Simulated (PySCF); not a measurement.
This PySCF input asks for the NMR shieldings of `F[C@@H]([C@@H](O)C(F)F)CF`, C4H6F4O; the geometry comes from GFN2-xTB.

```python
import basis_set_exchange as bse
import numpy as np
from pyscf import gto, dft
from pyscf.prop import nmr

atoms = """
O    -0.959734    1.848334    0.295756
C    -0.537020    0.517895    0.297703
C    -1.563105   -0.360689   -0.445780
F    -1.261244   -1.675481   -0.336739
F    -2.783815   -0.204503    0.104356
C     0.872545    0.384948   -0.313334
F     0.774553    0.453309   -1.689436
C     1.621536   -0.894939    0.058486
F     1.934777   -0.849152    1.387769
H    -1.008769    2.178403   -0.611085
H    -0.501283    0.211023    1.348907
H    -1.637729   -0.115176   -1.517169
H     1.460982    1.257595    0.001851
H     2.559894   -0.950162   -0.502874
H     1.023998   -1.793416   -0.111632
"""
names = dict.fromkeys(["O", "C", "F", "H"], "pcSseg-1")
basis = {el: gto.basis.parse(bse.get_basis(n, elements=[el], fmt="nwchem")) for el, n in names.items()}
mol = gto.M(atom=atoms, basis=basis, charge=0, verbose=0)
mf = dft.RKS(mol, xc="PBE0")
mf.grids.level = 2
mf.grids.alignment = dft.numint.BLKSIZE   # the property module wants whole blocks of grid points
mf.conv_tol = 1e-9
mf.kernel()

calc = nmr.RKS(mf)   # GIAO
C = mf.mo_coeff
Co = C[:, mf.mo_occ > 0]
resp = mf.gen_response(singlet=True, hermi=2)
def vind(x):   # induced exchange potential for any number of trial vectors
    d = np.einsum("pi,xij,qj->xpq", C, 2 * x.reshape(-1, C.shape[1], Co.shape[1]), Co, optimize=True)
    return np.einsum("xpq,pi,qj->xij", resp(d - d.transpose(0, 2, 1)), C, Co, optimize=True).ravel()
mo1, _ = nmr.rhf.solve_mo1(calc, with_cphf=vind)
sigma = calc.kernel(mo1)
for i, s in enumerate(sigma):   # ppm
    w = np.linalg.eigvalsh((s + s.T) / 2)
    print("%2d %-2s iso %8.1f  s11 %8.1f  s22 %8.1f  s33 %8.1f" % (i, mol.atom_pure_symbol(i), w.mean(), *w))
```

Task: What are the results?

Result: 
```
 0 O  iso    293.7  s11    281.3  s22    291.6  s33    308.1
 1 C  iso    112.0  s11     94.4  s22    109.0  s33    132.7
 2 C  iso     65.7  s11     47.3  s22     69.1  s33     80.5
 3 F  iso    316.8  s11    226.1  s22    333.8  s33    390.4
 4 F  iso    317.0  s11    206.9  s22    340.4  s33    403.6
 5 C  iso     87.5  s11     66.7  s22     75.5  s33    120.4
 6 F  iso    425.9  s11    402.1  s22    423.9  s33    451.7
 7 C  iso    104.6  s11     73.5  s22     81.7  s33    158.6
 8 F  iso    442.9  s11    409.8  s22    440.7  s33    478.1
 9 H  iso     30.2  s11     22.3  s22     27.3  s33     41.0
10 H  iso     27.7  s11     24.9  s22     27.6  s33     30.6
11 H  iso     25.6  s11     23.4  s22     25.9  s33     27.4
12 H  iso     26.5  s11     24.6  s22     25.8  s33     29.2
13 H  iso     26.8  s11     22.9  s22     27.4  s33     30.1
14 H  iso     26.5  s11     23.2  s22     27.0  s33     29.4
```

These numbers come from an equivalent density-fitted implementation of the same equations, which agrees with the script to about 0.01 ppm for H and up to a few tenths of a ppm for heavy atoms, so last digits may differ.

Task: Turn these shieldings into chemical shifts. Referencing at the same level of theory: ¹⁷O (336.08 ppm) against H2O; ¹³C (186.93 ppm), ¹H (31.72 ppm) against TMS; ¹⁹F (170.95 ppm) vs CFCl3.

Result: Averaging equivalent atoms: O 0: 42.4; C 2: 121.3; C 5: 99.4; C 7: 82.3; C 1: 74.9; F 3: -145.8; F 4: -146.0; F 6: -255.0; F 8: -271.9; H 11: 6.16; H 14: 5.20; H 12: 5.19; H 13: 4.92; H 10: 4.01; H 9: 1.53 ppm. Unscaled 19F shifts against computed CFCl3 carry errors that often reach 10 to 50 ppm. Experimental scales use liquid or dissolved standards, which lie at an offset from isolated H2O (liquid H2O: subtract about 36 ppm).

Size and cost of the density-fitted run: 183 basis functions, 37 s wall time on 1 thread of an Intel Xeon Platinum 8488C, shared host; peak memory 0.88 GiB.
